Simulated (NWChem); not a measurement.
System: CH$_{7}$GaO; SMILES of its parts O.[CH3][GaH2]

Here is an NWChem input.

```
start job
memory heap 200 mb stack 900 mb global 1100 mb
geometry units angstroms noautosym nocenter noautoz
  Ga     0.403058     0.122530     0.072321
  H      1.231446    -0.293877    -1.217681
  H      1.065905    -0.183595     1.483208
  C     -0.998666     1.505609    -0.070480
  H     -1.688123     1.478694     0.787307
  H     -1.586015     1.397248    -0.995258
  H     -0.535300     2.505991    -0.089873
  O     -0.793828    -1.723826     0.073792
  H     -0.590739    -2.217616     0.878413
  H     -0.493780    -2.281051    -0.655550
end
basis spherical
  Ga library pcsseg-1
  H library pcsseg-1
  C library pcsseg-1
  O library pcsseg-1
end
dft
  xc xpbe96 cpbe96
  iterations 150
end
property
  shielding 7 1 2 4 5 7 8 9
  efieldgrad
end
task dft property
```

Excerpt of the output:

```
             Northwest Computational Chemistry Package (NWChem) 7.3.0
             --------------------------------------------------------

                             Geometry "geometry" -> ""
                             -------------------------

 Output coordinates in angstroms (scale by  1.889725989 to convert to a.u.)

  No.       Tag          Charge          X              Y              Z
 ---- ---------------- ---------- -------------- -------------- --------------
    1 Ga                  31.0000     0.40305800     0.12253000     0.07232100
    2 H                    1.0000     1.23144600    -0.29387700    -1.21768100
    3 H                    1.0000     1.06590500    -0.18359500     1.48320800
    4 C                    6.0000    -0.99866600     1.50560900    -0.07048000
    5 H                    1.0000    -1.68812300     1.47869400     0.78730700
    6 H                    1.0000    -1.58601500     1.39724800    -0.99525800
    7 H                    1.0000    -0.53530000     2.50599100    -0.08987300
    8 O                    8.0000    -0.79382800    -1.72382600     0.07379200
    9 H                    1.0000    -0.59073900    -2.21761600     0.87841300
   10 H                    1.0000    -0.49378000    -2.28105100    -0.65555000

 Effective nuclear repulsion energy (a.u.)     200.7485264260

  pbe96 is a nonlocal functional; adding pw91lda local functional.
                              NWChem Property Module
                              ----------------------

  itol2e modified to match energy
  convergence criterion.

                                 NWChem DFT Module
                                 -----------------

 Summary of "ao basis" -> "ao basis" (spherical)
 ------------------------------------------------------------------------------
       Tag                 Description            Shells   Functions and Types
 ---------------- ------------------------------  ------  ---------------------
 Ga                         pcsseg-1                15       41   5s7p3d
 H                          pcsseg-1                 3        5   2s1p
 C                          pcsseg-1                 7       17   3s3p1d
 O                          pcsseg-1                 7       17   3s3p1d

  itol2e modified to match energy
  convergence criterion.

            General Information
            -------------------
          SCF calculation type: DFT
          Wavefunction type:  closed shell.
          No. of atoms     :    10
          No. of electrons :    52
           Alpha electrons :    26
            Beta electrons :    26
          Charge           :     0
          Spin multiplicity:     1
          Use of symmetry is: off; symmetry adaption is: off
          Maximum number of iterations: 150
          AO basis - number of functions:   110
                     number of shells:    50
          Convergence on energy requested:  1.00D-07
          Convergence on density requested:  1.00D-05
          Convergence on gradient requested:  5.00D-04

              XC Information
              --------------
          PerdewBurkeErnzerhof Exchange Functional  1.000
            Perdew 1991 LDA Correlation Functional  1.000 local
           PerdewBurkeErnz. Correlation Functional  1.000 non-local

             Grid Information
             ----------------
          Grid used for XC integration:  fine
          Radial quadrature: Mura-Knowles
          Angular quadrature: Lebedev.
          Tag              B.-S. Rad. Rad. Pts. Rad. Cut. Ang. Pts.
          ---              ---------- --------- --------- ---------
          Ga                  1.30      140          10.0       974
          H                   0.35       60          12.0       590
          C                   0.70       70          11.0       590
          O                   0.60       70          11.0       590
          Grid pruning is: on
          Number of quadrature shells:   700
          Spatial weights used:  Erf1

      Superposition of Atomic Density Guess
      -------------------------------------

 Sum of atomic energies:       -2038.88321829

      Non-variational initial energy
      ------------------------------

 Total energy =   -2040.033572
 1-e energy   =   -3241.432399
 2-e energy   =    1000.650300
 HOMO         =      -0.339265
 LUMO         =       0.018013

   convergence    iter        energy       DeltaE   RMS-Dens  Diis-err
 ---------------- ----- ----------------- --------- --------- ---------
 d= 0,ls=0.0,diis     1  -2041.6778725605 -2.24D+03  7.67D-03  2.18D+00
 d= 0,ls=0.0,diis     2  -2041.6812716337 -3.40D-03  6.55D-03  7.03D-01
 d= 0,ls=0.0,diis     3  -2041.6831281171 -1.86D-03  3.40D-03  6.86D-01
 d= 0,ls=0.0,diis     4  -2041.7430254603 -5.99D-02  3.74D-04  6.71D-03
 d= 0,ls=0.0,diis     5  -2041.7433478966 -3.22D-04  1.66D-04  1.26D-03
  Resetting Diis
 d= 0,ls=0.0,diis     6  -2041.7434299954 -8.21D-05  5.55D-05  5.03D-05
 d= 0,ls=0.0,diis     7  -2041.7434356299 -5.63D-06  2.23D-05  2.76D-06
 d= 0,ls=0.0,diis     8  -2041.7434350250  6.05D-07  1.50D-05  7.88D-06
 d= 0,ls=0.0,diis     9  -2041.7434359283 -9.03D-07  1.45D-06  3.97D-08
 d= 0,ls=0.0,diis    10  -2041.7434359333 -4.99D-09  1.90D-07  1.05D-09

         Total DFT energy =    -2041.743435933336
      One electron energy =    -3244.019230188982
           Coulomb energy =     1092.729910086558
    Exchange-Corr. energy =      -91.202642256934
 Nuclear repulsion energy =      200.748526426023

 Numeric. integr. density =       51.999995722414

                       DFT Final Molecular Orbital Analysis
                       ------------------------------------

 Vector   24  Occ=2.000000D+00  E=-3.140784D-01
              MO Center= -3.0D-01, -2.8D-01,  4.5D-02, r^2= 3.9D+00
   Bfn.  Coefficient  Atom+Function         Bfn.  Coefficient  Atom+Function
  ----- ------------  ---------------      ----- ------------  ---------------
     4      0.328164   1 Ga s                90     -0.286933   8 O  px
    93     -0.287832   8 O  px                3     -0.252733   1 Ga s
    79     -0.204513   7 H  s                94     -0.172859   8 O  py
    59     -0.169391   4 C  py               91     -0.167423   8 O  py
    87     -0.152693   8 O  px               42      0.136941   2 H  s

 Vector   25  Occ=2.000000D+00  E=-2.334692D-01
              MO Center=  8.6D-01, -9.6D-02,  1.1D-01, r^2= 3.0D+00
   Bfn.  Coefficient  Atom+Function         Bfn.  Coefficient  Atom+Function
  ----- ------------  ---------------      ----- ------------  ---------------
    42      0.335124   2 H  s                47     -0.334921   3 H  s
    23     -0.241169   1 Ga pz               43      0.215994   2 H  s
    48     -0.215845   3 H  s                26     -0.208100   1 Ga pz
    30     -0.112197   1 Ga d  1             17      0.099118   1 Ga pz
    69      0.083243   5 H  s                74     -0.082573   6 H  s

 Vector   26  Occ=2.000000D+00  E=-2.258035D-01
              MO Center= -1.8D-01,  7.3D-01,  1.2D-02, r^2= 3.1D+00
   Bfn.  Coefficient  Atom+Function         Bfn.  Coefficient  Atom+Function
  ----- ------------  ---------------      ----- ------------  ---------------
    62     -0.224215   4 C  py               58      0.220552   4 C  px
    59     -0.221517   4 C  py               61      0.220443   4 C  px
    54      0.205725   4 C  s                21     -0.187440   1 Ga px
    42     -0.183183   2 H  s                47     -0.183500   3 H  s
    22      0.136367   1 Ga py               43     -0.123909   2 H  s

 Vector   27  Occ=0.000000D+00  E=-4.269344D-02
              MO Center= -1.8D-01, -1.5D+00,  1.0D-01, r^2= 4.9D+00
   Bfn.  Coefficient  Atom+Function         Bfn.  Coefficient  Atom+Function
  ----- ------------  ---------------      ----- ------------  ---------------
    86      0.689742   8 O  s               102     -0.546501   9 H  s
   107     -0.546290  10 H  s                 5      0.272386   1 Ga s
    25      0.265624   1 Ga py               24      0.260386   1 Ga px
    85      0.195304   8 O  s                94     -0.141000   8 O  py
    22      0.137182   1 Ga py               21      0.133728   1 Ga px

 Vector   28  Occ=0.000000D+00  E= 2.289580D-02
              MO Center=  2.8D-01,  1.8D-01,  6.3D-02, r^2= 6.8D+00
   Bfn.  Coefficient  Atom+Function         Bfn.  Coefficient  Atom+Function
  ----- ------------  ---------------      ----- ------------  ---------------
    25      0.894669   1 Ga py               54     -0.834026   4 C  s
   102      0.540090   9 H  s               107      0.539527  10 H  s
    24      0.386441   1 Ga px                5      0.366605   1 Ga s
    75      0.296529   6 H  s                70      0.291255   5 H  s
    94      0.280473   8 O  py               86     -0.268948   8 O  s

 Vector   29  Occ=0.000000D+00  E= 4.415074D-02
              MO Center= -4.8D-01, -2.3D+00,  1.1D-01, r^2= 3.8D+00
   Bfn.  Coefficient  Atom+Function         Bfn.  Coefficient  Atom+Function
  ----- ------------  ---------------      ----- ------------  ---------------
   102      1.328453   9 H  s               107     -1.333531  10 H  s
    95     -0.540536   8 O  pz               26     -0.517649   1 Ga pz
    48      0.315043   3 H  s                43     -0.312690   2 H  s
    92     -0.264769   8 O  pz               70      0.195025   5 H  s
    75     -0.188842   6 H  s               101      0.178515   9 H  s

     Multipole analysis of the density
     ---------------------------------

[...]

          -----------------------------------------
          Chemical Shielding Tensors (GIAO, in ppm)
          -----------------------------------------

                                NWChem CPHF Module
                                ------------------

  scftype          =     RHF
  nclosed          =       26
  nopen            =        0
  variables        =     2184
  # of vectors     =        3
  tolerance        = 0.10D-03
  level shift      = 0.00D+00
  max iterations   =       50
  max subspace     =       30

 SCF residual:    2.0239118429758879E-005

Iterative solution of linear equations
  No. of variables     2184
  No. of equations        3
  Maximum subspace       30
        Iterations       50
       Convergence  1.0D-04

   iter   nsub   residual    time
   ----  ------  --------  ---------
     1      3    7.93D-06      87.4

      Atom:    1  Ga
        Diamagnetic
   2640.1155      0.5461      0.3297
      0.5461   2642.0483     -0.2792
      0.3297     -0.2792   2634.4169

        Paramagnetic
  -1284.1037      4.9243     15.0860
      4.9243  -1282.2238    -10.0501
     15.0860    -10.0501  -1530.8884

        Total Shielding Tensor
   1356.0118      5.4703     15.4157
      5.4703   1359.8246    -10.3294
     15.4157    -10.3294   1103.5286

           isotropic =    1273.1216
          anisotropy =     135.8860

          Principal Components and Axis System
                 1           2           3
             1363.7123   1353.5015   1102.1511

      1         0.5821      0.8108     -0.0614
      2         0.8131     -0.5806      0.0413
      3         0.0022      0.0740      0.9973

      Atom:    2  H
        Diamagnetic
     27.8194     -2.2230     -9.3401
     -2.2230     23.2415      3.8506
     -9.3401      3.8506     33.0737

        Paramagnetic
     -1.8418      1.3029      2.2501
      1.3029     -0.1425     -0.8755
      2.2501     -0.8755     -4.3886

        Total Shielding Tensor
     25.9776     -0.9201     -7.0899
     -0.9201     23.0990      2.9752
     -7.0899      2.9752     28.6851

           isotropic =      25.9206
          anisotropy =      13.9754

          Principal Components and Axis System
                 1           2           3
               35.2375     22.8946     19.6296

      1        -0.6057      0.4362      0.6654
      2         0.2324      0.8969     -0.3763
      3         0.7610      0.0733      0.6446

      Atom:    3  C
        Diamagnetic
    252.7423     -5.2738      0.5223
     -5.2738    254.3875     -0.5943
      0.5223     -0.5943    247.8252

        Paramagnetic
    -58.9024      9.8565      0.7645
      9.8565    -64.3935      0.0706
      0.7645      0.0706    -78.3114

        Total Shielding Tensor
    193.8398      4.5827      1.2868
      4.5827    189.9940     -0.5237
      1.2868     -0.5237    169.5138

           isotropic =     184.4492
          anisotropy =      18.6898

          Principal Components and Axis System
                 1           2           3
              196.9091    187.0222    169.4163

      1         0.8342     -0.5482     -0.0598
      2         0.5507      0.8338      0.0387
      3         0.0287     -0.0652      0.9975

      Atom:    4  H
        Diamagnetic
     32.5276     -2.9676     -7.9311
     -2.9676     26.2276      0.9486
     -7.9311      0.9486     31.5105

        Paramagnetic
      0.2520      1.0077      2.8956
      1.0077      2.1613     -0.2419
      2.8956     -0.2419      0.3363

        Total Shielding Tensor
     32.7796     -1.9599     -5.0355
     -1.9599     28.3889      0.7067
     -5.0355      0.7067     31.8469

           isotropic =      31.0051
          anisotropy =      10.1440

          Principal Components and Axis System
                 1           2           3
               37.7678     28.4887     26.7589

      1         0.7340     -0.2280      0.6397
      2        -0.2022      0.8258      0.5264
      3        -0.6484     -0.5157      0.5600

      Atom:    5  H
        Diamagnetic
     26.3897      2.7474      0.0600
      2.7474     40.5513     -0.6361
      0.0600     -0.6361     23.1689

        Paramagnetic
      2.1263     -0.5169     -0.0981
     -0.5169     -1.8019      0.2474
     -0.0981      0.2474      4.1819

        Total Shielding Tensor
     28.5160      2.2304     -0.0381
      2.2304     38.7494     -0.3887
     -0.0381     -0.3887     27.3508

           isotropic =      31.5387
          anisotropy =      11.5325

          Principal Components and Axis System
                 1           2           3
               39.2271     28.0535     27.3357

      1         0.2039      0.9777     -0.0508
      2         0.9785     -0.2017      0.0439
      3        -0.0327      0.0586      0.9977

      Atom:    6  O
        Diamagnetic
    367.8199      2.0304     -1.3029
      2.0304    390.3028     -0.0079
     -1.3029     -0.0079    386.9977

        Paramagnetic
    -83.7423      0.4949     -3.5841
      0.4949    -74.5421      1.9805
     -3.5841      1.9805    -27.3675

        Total Shielding Tensor
    284.0776      2.5253     -4.8870
      2.5253    315.7607      1.9727
     -4.8870      1.9727    359.6302

           isotropic =     319.8228
          anisotropy =      60.2941

          Principal Components and Axis System
                 1           2           3
              360.0189    315.9046    283.5450

      1        -0.0628      0.0845      0.9944
      2         0.0409      0.9958     -0.0820
      3         0.9972     -0.0355      0.0660

      Atom:    7  H
        Diamagnetic
     20.8303      0.3982      2.1142
      0.3982     31.5298     -9.2335
      2.1142     -9.2335     34.7985

        Paramagnetic
      1.0377     -0.1058      0.1216
     -0.1058     -1.5245      0.8922
      0.1216      0.8922      1.5243

        Total Shielding Tensor
     21.8680      0.2924      2.2358
      0.2924     30.0053     -8.3414
      2.2358     -8.3414     36.3228

           isotropic =      29.3987
          anisotropy =      19.2349

          Principal Components and Axis System
                 1           2           3
               42.2219     24.9485     21.0256

      1         0.0825      0.4219      0.9029
      2        -0.5606      0.7687     -0.3080
      3         0.8240      0.4808     -0.2999
```

Level: PBE/pcSseg-1, GIAO. The geometry was optimised at PBE0/def2-SVP. NWChem prints the field gradient with the sign opposite to the second derivative of the potential. The output numbers the shielded atoms by their place in the input's list. The printed shielding anisotropy is the first printed principal value minus the mean of the other two.
